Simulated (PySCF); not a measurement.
Steps of a relaxation of Ce(Cp)Cl2

Ce(Cp)Cl2 (singlet in the valence; each metal's 4f electrons, 1 of them, lie in its core potential, out of spins and levels). PySCF 2.14.0, RKS PBE0, Ce lcecp-1-SVP with ECP47, C def2-SVP, H def2-SVP, Cl def2-SVP; non-relativistic Hamiltonian with scalar-relativistic core potentials where named; density fitting; no spin-orbit coupling. Origin of the start: template. Columns: position (Å) and force (eV/Å). Energies are counted from the last step; some of the 12 steps are shown. Forces carry noise of the integration grid, about 0.01 to 0.03 eV/Å.

Run from Python with OMP_NUM_THREADS=4. Where DIIS fails, smearing, a level shift and second-order steps follow.
It took 4.2 min on 4 threads of Intel(R) Xeon(R) Processor @ 2.50GHz (Skylake/Cascade Lake), on a shared host, from the converged density of the start.

```xyz
13
step 0  E = 0.388 eV
Ce    0.0000    0.0000   -0.1050     0.00   -0.01   -3.50
C     1.1688    0.3132    2.2723    -0.18   -0.16    0.60
C     0.0633    1.2083    2.2723     0.01   -0.34    0.30
C    -1.1296    0.4336    2.2723     0.15   -0.20    0.58
C    -0.7615   -0.9403    2.2723     0.03    0.35    0.43
C     0.6590   -1.0148    2.2723    -0.01    0.36    0.40
H     2.2216    0.5953    2.3223     0.00   -0.01   -0.09
H     0.1204    2.2968    2.3223     0.00    0.03   -0.05
H    -2.1472    0.8242    2.3223    -0.01   -0.01   -0.09
H    -1.4474   -1.7874    2.3223    -0.03    0.00   -0.07
H     1.2527   -1.9289    2.3223     0.03    0.00   -0.07
Cl    2.0164    0.0000   -1.9066    -0.33    0.00    0.78
Cl   -2.0164    0.0000   -1.9066     0.34    0.00    0.78
```

```xyz
13
step 4  E = 0.016 eV
Ce   -0.0013    0.0066   -0.2663     0.00   -0.02    0.21
C     1.1676    0.3108    2.2664    -0.02   -0.01   -0.09
C     0.0637    1.2018    2.2521     0.00    0.01   -0.06
C    -1.1286    0.4307    2.2670     0.02   -0.01   -0.09
C    -0.7619   -0.9330    2.2562     0.00    0.01   -0.08
C     0.6594   -1.0073    2.2535     0.00    0.00   -0.08
H     2.2210    0.5915    2.2744     0.02    0.01    0.03
H     0.1213    2.2917    2.2872     0.00    0.00    0.03
H    -2.1470    0.8201    2.2773    -0.02    0.01    0.03
H    -1.4498   -1.7797    2.2759    -0.01   -0.01    0.03
H     1.2550   -1.9216    2.2751     0.01   -0.01    0.02
Cl    2.1871   -0.0044   -1.6798     0.06    0.01    0.03
Cl   -2.1865   -0.0071   -1.6844    -0.06    0.01    0.03
```

```xyz
13
step 7  E = 0.004 eV
Ce   -0.0015   -0.0008   -0.2718     0.00   -0.01    0.05
C     1.1674    0.3101    2.2442     0.00    0.00    0.01
C     0.0636    1.2017    2.2294     0.00   -0.02   -0.01
C    -1.1285    0.4298    2.2445     0.00    0.00    0.01
C    -0.7620   -0.9343    2.2376     0.01    0.01    0.00
C     0.6599   -1.0086    2.2352    -0.01    0.01    0.00
H     2.2213    0.5910    2.2728    -0.01    0.00   -0.02
H     0.1212    2.2911    2.2823     0.00   -0.01   -0.02
H    -2.1475    0.8189    2.2761     0.01    0.00   -0.02
H    -1.4508   -1.7803    2.2807     0.01    0.01   -0.02
H     1.2564   -1.9221    2.2798    -0.01    0.01   -0.02
Cl    2.2362    0.0022   -1.6252    -0.02    0.00    0.03
Cl   -2.2356    0.0012   -1.6312     0.02    0.00    0.03
```

Task: Where does the relaxation end?

Result: It converges at step 11 in C1:
```xyz
13
step 11  E = 0
Ce   -0.0019   -0.0120   -0.2633
C     1.1675    0.3090    2.2398
C     0.0635    1.1997    2.2210
C    -1.1286    0.4283    2.2402
C    -0.7617   -0.9352    2.2378
C     0.6598   -1.0093    2.2353
H     2.2211    0.5901    2.2543
H     0.1210    2.2896    2.2582
H    -2.1474    0.8174    2.2575
H    -1.4504   -1.7812    2.2715
H     1.2565   -1.9227    2.2706
Cl    2.2572    0.0127   -1.5805
Cl   -2.2564    0.0136   -1.5880
```

Task: How did the contacts change?

Result: 
```
      contact  start (Å)  end (Å)
  Ce1–C3 (Cp)      2.667    2.765
Ce1–Cl12 (Cl)      2.704    2.615
Ce1–Cl13 (Cl)      2.704    2.615
```


No frequency check is given that shows the relaxed geometry to be a minimum. An lcecp potential fixes the number of 4f electrons, so in runs with it no electron can move into or out of that shell.
